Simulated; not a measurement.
Problem. U I, configuration [Rn] 5f3 6d0.75 7s2 6f0.25 (fractional occupations, a model configuration). Calculated with a radial shooting solver on a logarithmic mesh with Libxc functionals: scalar-relativistic Kohn-Sham, LDA (Slater exchange, Perdew-Wang correlation), spin-polarised, spherical densities, point nucleus; open shells are filled with parallel spins first (spin-orbit coupling, left out, can overturn this in heavy ions). Some entries of the table are withheld. Estimate them.

| orbital | occ. | eigenvalue (hartree) | r(max) (bohr) |
|---|---|---|---|
| 1s down | 1 | -4263.875 | 0.008119 |
| 1s up | 1 | -4263.875 | 0.008119 |
| 2s up | 1 | -797.3192 | 0.04829 |
| 2s down | 1 | -797.3184 | 0.04829 |
| 2p up | 3 | -662.2152 | 0.04128 |
| 2p down | 3 | -662.2146 | 0.04128 |
| 3s up | 1 | -201.3349 | 0.1367 |
| 3s down | 1 | -201.3257 | 0.1367 |
| 3p up | 3 | -163.8566 | 0.1395 |
| 3p down | 3 | -163.8471 | 0.1395 |
| 3d up | 5 | -131.4096 | 0.1140 |
| 3d down | 5 | -131.4019 | 0.1140 |
| 4s up | 1 | -51.31177 | 0.3044 |
| 4s down | 1 | -51.30457 | 0.3044 |
| 4p up | 3 | -39.07386 | 0.3255 |
| 4p down | 3 | -39.06721 | 0.3256 |
| 4d up | 5 | -26.79069 | 0.3286 |
| 4d down | 5 | -26.78343 | 0.3286 |
| 4f up | 7 | -13.76237 | 0.2852 |
| 4f down | 7 | -13.75225 | 0.2852 |
| 5s up | 1 | -11.47007 | 0.6326 |
| 5s down | 1 | -11.43689 | 0.6322 |
| 5p up | 3 | -7.68165 | 0.7037 |
| 5p down | 3 | -7.63898 | 0.7030 |
| 5d up | 5 | -3.71201 | 0.7973 |
| 5d down | 5 | -3.65902 | 0.7960 |
| 6s up | 1 | -1.84649 | 1.346 |
| 6s down | 1 | -1.78563 | 1.347 |
| 6p up | 3 | -0.93421 | 1.609 |
| 6p down | 3 | -0.88177 | 1.614 |
| 7s up | 1 | -0.21121 | 3.374 |
| 5f up | 3 | -0.20504 | 1.064 |
| 7s down | 1 | -0.19286 | 3.456 |
| 6d up | 0.75 | (1) | 2.374 |
| 5f down | 0 | -0.14753 | 1.062 |
| 6d down | 0 | (2) | 2.436 |
| 7p up | 0 | -0.07987 | 4.677 |
| 7p down | 0 | -0.07185 | 4.854 |
| 7d up | 0 | (3) | 34.58 |
| 7d down | 0 | (4) | 34.64 |
| 6f up | 0.25 | -0.00688 | 37.81 |
| 6f down | 0 | -0.00626 | 38.03 |
| 7f up | 0 | -0.00095 | 56.88 |

Solution. 
(1) 6d up eigenvalue (hartree): -0.14974
(2) 6d down eigenvalue (hartree): -0.12094
(3) 7d up eigenvalue (hartree): -0.00954
(4) 7d down eigenvalue (hartree): -0.00891

Timing: the run behind this took 0.47 s of wall time on one thread (processor not recorded).
